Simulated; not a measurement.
Breaking the I1–H2 bond in HI (multiplicity 1 held). Energies count from the point at 1.615 Å.


```csv
level,energy at R = 6.462 Å (kcal/mol),cost
R-HF/def2-SVP,179.31,-
U-HF/def2-SVP,51.83,-
R-MP2/def2-SVP,44.13,-
U-MP2/def2-SVP,70.40,-
R-SCS-MP2/def2-SVP,17.79,-
U-SCS-MP2/def2-SVP,71.31,-
R-CCSD/def2-SVP,81.87,-
U-CCSD/def2-SVP,72.16,-
R-CCSD(T)/def2-SVP,65.01,×1
U-CCSD(T)/def2-SVP,72.88,-
R-CCSDT/def2-SVP,73.19,-
R-CCSDT(Q)/def2-SVP,72.87,×3
"CASSCF(8,5)/def2-SVP",65.88,-
"SC-NEVPT2 on CASSCF(8,5)/def2-SVP",71.88,-
"FIC-NEVPT4(SD) on CASSCF(8,5)/def2-SVP",72.84,-
"FIC-MRCISD on CASSCF(8,5)/def2-SVP",72.42,-
"FIC-MRCISD+Q on CASSCF(8,5)/def2-SVP",72.88,-
```

The rows run from 17.79 (R-SCS-MP2/def2-SVP) to 179.31 kcal/mol (R-HF/def2-SVP). In def2-SVP the value moves R-HF 179.31, R-MP2 44.13, R-CCSD 81.87, R-CCSD(T) 65.01, a shift of -114.30 from R-HF to R-CCSD(T). At this distance a single closed-shell determinant is a poor reference, so R-CCSD ends too high and R-CCSD(T) too low: these are failures of the methods, not the bond's energy, for which R-CCSDT(Q), U-CCSD(T) and FIC-MRCISD+Q give 72.87 to 72.88 kcal/mol in this basis.

Restricted levels (R-, RO-) in cc, def2 and unpolarised 6-31G sets keep to the state of the molecule at rest. U- levels take the lowest unrestricted solution at each point, which mixes spins at long bonds. Active spaces are followed from rest. Levels need not reach the same state.

Correlated levels freeze the cores. Filled d and f shells under p-block atoms count as core.

Doubts at one or more of the structures used: a restricted determinant that unrestricted orbitals would lower (R-HF/def2-SVP, R-MP2/def2-SVP, R-SCS-MP2/def2-SVP, R-CCSD/def2-SVP, R-CCSD(T)/def2-SVP, R-CCSDT/def2-SVP, R-CCSDT(Q)/def2-SVP); a spin-contaminated determinant (U-HF/def2-SVP, U-MP2/def2-SVP, U-SCS-MP2/def2-SVP, U-CCSD/def2-SVP, U-CCSD(T)/def2-SVP); other coupled-cluster roots lie near (R-CCSD/def2-SVP, R-CCSD(T)/def2-SVP, R-CCSDT/def2-SVP, R-CCSDT(Q)/def2-SVP).

The values were computed with an electronic-structure code (Gaussian basis) for Hartree–Fock, density functionals and correlated methods. Values without a source in brackets are computed. In def2 rows elements past Kr take small-core potentials, without spin–orbit coupling.

Costs are rough ratios of core time to R-CCSD(T)/def2-SVP (about 1.9 s over the structures, on one shared machine); a dash marks a level with no comparable run of its own.

The program is a code for electronic structure.
